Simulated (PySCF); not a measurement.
Isomers of C3H12Si4, one GFN2-xTB conformer each. Single-point energies are computed at PBE0/pcSseg-1 (PySCF, gas phase, no added dispersion term), electronic only.

```
                          SMILES  GFN2-xTB relative energy (kJ/mol)
 C/C=C\[SiH]1[SiH2][SiH2][SiH2]1                               86.4
 [SiH3][SiH]([SiH3])[SiH2]C1C=C1                              201.8
  [SiH3][Si@H]1CC=C[SiH2][SiH2]1                                3.1
   C#CC[SiH2][SiH]([SiH3])[SiH3]                              107.4
C=C[Si@@H]1[SiH2][SiH2][Si@@H]1C                              125.3
  C#C[SiH2][Si@H](C)[SiH2][SiH3]                              131.4
 C=C[Si@@H]1[SiH2][SiH2][Si@H]1C                              126.5
    C#C[SiH2][SiH2][SiH2][SiH2]C                              131.2
 C1CC12[SiH2][SiH2][SiH2][SiH2]2                                0.0
```

Conformers: `[CH3:1]/[CH:2]=[CH:3]\[SiH:4]1[SiH2:5][SiH2:6][SiH2:7]1` with C2–C3–Si4–Si5 -53°; `[SiH3:1][SiH:2]([SiH3:3])[SiH2:4][CH:5]1[CH:6]=[CH:7]1` with Si1–Si2–Si4–C5 -48°, Si2–Si4–C5–C6 30°; `[SiH3:1][Si@H:2]1[CH2:3][CH:4]=[CH:5][SiH2:6][SiH2:7]1` with Si1–Si2–C3–C4 61°, Si2–C3–C4–C5 73°, C4–C5–Si6–Si7 -46°, C5–Si6–Si7–Si2 28°; `[CH:1]#[C:2][CH2:3][SiH2:4][SiH:5]([SiH3:6])[SiH3:7]` with C2–C3–Si4–Si5 50°, C3–Si4–Si5–Si6 49°; `[CH2:1]=[CH:2][Si@@H:3]1[SiH2:4][SiH2:5][Si@@H:6]1[CH3:7]` with C1–C2–Si3–Si4 33°; `[CH:1]#[C:2][SiH2:3][Si@H:4]([CH3:5])[SiH2:6][SiH3:7]` with C2–Si3–Si4–C5 69°, Si3–Si4–Si6–Si7 -54°; `[CH2:1]=[CH:2][Si@@H:3]1[SiH2:4][SiH2:5][Si@H:6]1[CH3:7]` with C1–C2–Si3–Si4 -130°; `[CH:1]#[C:2][SiH2:3][SiH2:4][SiH2:5][SiH2:6][CH3:7]` with C2–Si3–Si4–Si5 -86°, Si3–Si4–Si5–Si6 155°, Si4–Si5–Si6–C7 26°; `[CH2:1]1[CH2:2][C:3]12[SiH2:4][SiH2:5][SiH2:6][SiH2:7]2` with C1–C2–C3–Si4 -108°, C2–C3–Si4–Si5 -105°, C3–Si4–Si5–Si6 -19°, Si4–Si5–Si6–Si7 0°.

Problem. What does PBE0/pcSseg-1 give for the same structures?

Solution. 
```tsv
SMILES	PBE0/pcSseg-1 E (Eh)	PBE0/pcSseg-1 (kJ/mol)	GFN2-xTB (kJ/mol)	point group
[SiH3][Si@H]1CC=C[SiH2][SiH2]1	-1278.79622	0.0	3.1	C1
C=C[Si@@H]1[SiH2][SiH2][Si@H]1C	-1278.79560	1.6	126.5	C1
C=C[Si@@H]1[SiH2][SiH2][Si@@H]1C	-1278.79433	5.0	125.3	C1
C1CC12[SiH2][SiH2][SiH2][SiH2]2	-1278.79128	13.0	0.0	Cs
C/C=C\[SiH]1[SiH2][SiH2][SiH2]1	-1278.78850	20.3	86.4	near Cs
C#C[SiH2][Si@H](C)[SiH2][SiH3]	-1278.75066	119.6	131.4	C1
C#C[SiH2][SiH2][SiH2][SiH2]C	-1278.74839	125.6	131.2	C1
C#CC[SiH2][SiH]([SiH3])[SiH3]	-1278.73483	161.2	107.4	C1
[SiH3][SiH]([SiH3])[SiH2]C1C=C1	-1278.70352	243.4	201.8	C1
```

GFN2-xTB puts C1CC12[SiH2][SiH2][SiH2][SiH2]2 lowest instead; measured from each level's own lowest isomer, the values differ by up to 124.9 kJ/mol (C=C[Si@@H]1[SiH2][SiH2][Si@H]1C: 126.5 against 1.6). As drawn, the highest has a three-membered ring, which the lowest lacks. Neighbours about 10 kJ/mol apart or less ([SiH3][Si@H]1CC=C[SiH2][SiH2]1 and C=C[Si@@H]1[SiH2][SiH2][Si@H]1C; C=C[Si@@H]1[SiH2][SiH2][Si@H]1C and C=C[Si@@H]1[SiH2][SiH2][Si@@H]1C; C=C[Si@@H]1[SiH2][SiH2][Si@@H]1C and C1CC12[SiH2][SiH2][SiH2][SiH2]2; C1CC12[SiH2][SiH2][SiH2][SiH2]2 and C/C=C\[SiH]1[SiH2][SiH2][SiH2]1; others) can change places with a better method, another conformer or zero-point energy. C=C[Si@@H]1[SiH2][SiH2][Si@H]1C and C=C[Si@@H]1[SiH2][SiH2][Si@@H]1C are stereoisomers, 3.4 kJ/mol apart in the conformers taken.

Problem. Which frontier levels, dipoles and rotational constants go with these structures?

Solution. 
| SMILES | HOMO (eV, PBE0/pcSseg-1) | LUMO (eV) | dipole (D) | A, B, C (MHz) |
| --- | --- | --- | --- | --- |
| [SiH3][Si@H]1CC=C[SiH2][SiH2]1 | -7.17 | -0.83 | 0.64 | 1786, 836.1, 690.5 |
| C=C[Si@@H]1[SiH2][SiH2][Si@H]1C | -7.04 | -1.44 | 0.85 | 1455, 874.9, 638.6 |
| C=C[Si@@H]1[SiH2][SiH2][Si@@H]1C | -7.06 | -1.48 | 1.15 | 1293, 1083, 749.2 |
| C1CC12[SiH2][SiH2][SiH2][SiH2]2 | -7.73 | -0.94 | 0.72 | 1623, 1074, 737.7 |
| C/C=C\[SiH]1[SiH2][SiH2][SiH2]1 | -7.03 | -1.44 | 1.30 | 1546, 854.6, 795.2 |
| C#C[SiH2][Si@H](C)[SiH2][SiH3] | -7.80 | -0.58 | 0.99 | 1256, 710.9, 571.7 |
| C#C[SiH2][SiH2][SiH2][SiH2]C | -7.86 | -0.98 | 0.78 | 2218, 425.8, 411.7 |
| C#CC[SiH2][SiH]([SiH3])[SiH3] | -7.56 | -0.71 | 0.61 | 1111, 891.8, 746.4 |
| [SiH3][SiH]([SiH3])[SiH2]C1C=C1 | -7.03 | -0.64 | 1.33 | 1628, 751.9, 562.8 |

Run times: 9 timed runs behind this (PBE0/pcSseg-1 NMR shielding; inputs of 19 atoms) took 44 to 80 s of wall time each (median 60 s), on one thread of Arm Neoverse V1. The hosts were shared with other jobs.
